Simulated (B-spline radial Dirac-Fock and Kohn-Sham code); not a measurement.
Ra²⁺: non-radiative channels of the 4s vacancy

System: radium as Ra²⁺ in the configuration 1s2 2s2 2p6 3s2 3p6 3d10 4s2 4p6 4d10 4f14 5s2 5p6 5d10 6s2 6p6, inside a Watson sphere of charge -2 and radius 2.2 Å (a model of the Madelung potential; inside it an electron's potential energy is raised by 13.1 eV).

Model: one-electron (LDA, Dirac) transition rates at Dirac-Fock energies. Program: an atomic code on a B-spline grid. Kinetic energies are configuration averages from the vacuum level; the two-hole energies are estimated from single-hole states.

```csv
transition,kinetic energy (eV),width (meV),share (%)
N1-N3N7,7.42,301,2.2
N1-N3O1,40.02,852,6.1
N1-N2O4,50.34,1230,8.8
N1-N2O5,56.11,1940,13.9
N1-N3O2,98.90,1010,7.2
N1-N3O3,139.9,987,7.1
N1-N3O4,229.4,853,6.1
N1-N3O5,235.6,1070,7.6
N1-N4O1,283.5,317,2.3
N1-N5O1,316.8,444,3.2
N1-N6N7,603.8,315,2.3
N1-N7N7,612.8,271,1.9
N1-N6O1,637.9,371,2.7
N1-N7O1,645.9,481,3.4
N1-N6O3,737.5,216,1.5
N1-N7O3,745.6,228,1.6
```

Coster-Kronig rates are the weakest part of this model and often come out 1.5 to 2.5 times too large. The listed channels hold 78 % of the non-radiative rate. Summed by principal shells, of 14.0 eV in all: NNO 77.9 %, NNN 10.3 %, NNP 9.3 %, NOO 2.1 %, NOP 0.4 %.

Values without a named source are computed, but for edge energies of neutral atoms, which are taken from tables.
